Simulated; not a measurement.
CH₃BCl₃F₃Sn, closed shell: at the start structure of a reaction step.

The input file, in.yaml:

```yaml
crystal:
  periodic: [false, false, false]
  atoms:
    - {symbol: B, position_ang: [0.594051, -2.488002, -0.189368]}
    - {symbol: F, position_ang: [0.461982, -2.132799, 1.071090]}
    - {symbol: F, position_ang: [-0.361463, -2.185662, -1.042328]}
    - {symbol: F, position_ang: [1.610747, -3.219873, -0.567136]}
    - {symbol: Sn, position_ang: [0.426756, 1.621742, -0.180739]}
    - {symbol: C, position_ang: [-1.357478, 0.719781, 0.498146]}
    - {symbol: Cl, position_ang: [0.098895, 2.960446, -2.030109]}
    - {symbol: Cl, position_ang: [1.429245, 2.934849, 1.428633]}
    - {symbol: Cl, position_ang: [2.035018, 0.065050, -0.812053]}
    - {symbol: H, position_ang: [-1.755746, 0.099784, -0.302935]}
    - {symbol: H, position_ang: [-1.124747, 0.111675, 1.370348]}
    - {symbol: H, position_ang: [-2.057361, 1.513010, 0.756352]}
basis:
  gaussian: {orbitals: def2-TZVPP}
hamiltonian: {xc: {name: CAM-B3LYP}, dispersion: d4}
```

Run by:

```bash
dft run in.yaml --threads 4 --pin off --events-out ev --progress --plain --max-ram 66560MiB --backend cuda --devices 0, --max-vram 37GiB
```

The run's output:

```
Functional definition: CAM-B3LYP
  name "CAM-B3LYP"
  cite "Yanai, Tew & Handy, Chem. Phys. Lett. 393, 51 (2004) doi:10.1016/j.cplett.2004.06.011"
  cite "Iikura, Tsuneda, Yanai & Hirao, J. Chem. Phys. 115, 3540 (2001) doi:10.1063/1.1383587"
  cite "Becke, Phys. Rev. A 38, 3098 (1988) doi:10.1103/PhysRevA.38.3098"
  cite "Lee, Yang & Parr, Phys. Rev. B 37, 785 (1988) doi:10.1103/PhysRevB.37.785"
  cite "Vosko, Wilk & Nusair, Can. J. Phys. 58, 1200 (1980) doi:10.1139/p80-159"
  parameter alpha = 0.19
  parameter beta = 0.46
  parameter omega = 0.33/bohr
  parameter ac = 0.81
  # Exact exchange under (alpha + beta erf(omega r))/r, Becke's under what is left of 1/r.
  exchange = (1 - alpha - beta)*b88_x + beta*b88_x_sr(omega) + alpha*exact_x + beta*exact_x_lr(omega)
  correlation = (1 - ac)*vwn5_c + ac*lyp_c
2365 factors; their error is unknown
449 factors; integrals over basis functions are off by at most 1.1e-5 eV
mean field evaluation 1: about -53317.0638 eV, gradient 6.7e1 eV
mean field evaluation 2: about -53315.9501 eV, gradient 7.5e1 eV
mean field evaluation 4: about -53324.8497 eV, gradient 2.0e0 eV
mean field evaluation 8: about -53324.8627 eV, gradient 2.9e-2 eV
mean field evaluation 16: about -53325.0024 eV, gradient 5.8e-5 eV
mean field -53325.00237698 eV, -1959.6576923691 hartree, gradient 5.8e-5 eV, S^2 0.000000; 0 other end points of the search recorded, 0 dependent functions left out
reference -53325.00254945 eV, -1959.6576987072 hartree; 57, 57 occupied and 316, 316 virtual orbitals, 2365 factors
Total energy: -53325.38450975 eV, -1959.6717354895 hartree
```

The lines “mean field evaluation” count trial sets of orbitals through the whole run, from several starts and some on an approximate energy, so they need not fall steadily or lie above the final value.

Hardware: 4 CPU threads of an AMD EPYC 7R13 and a share of one NVIDIA H100, shared host. Wall time 7 s; peak host memory 0.91 GiB.
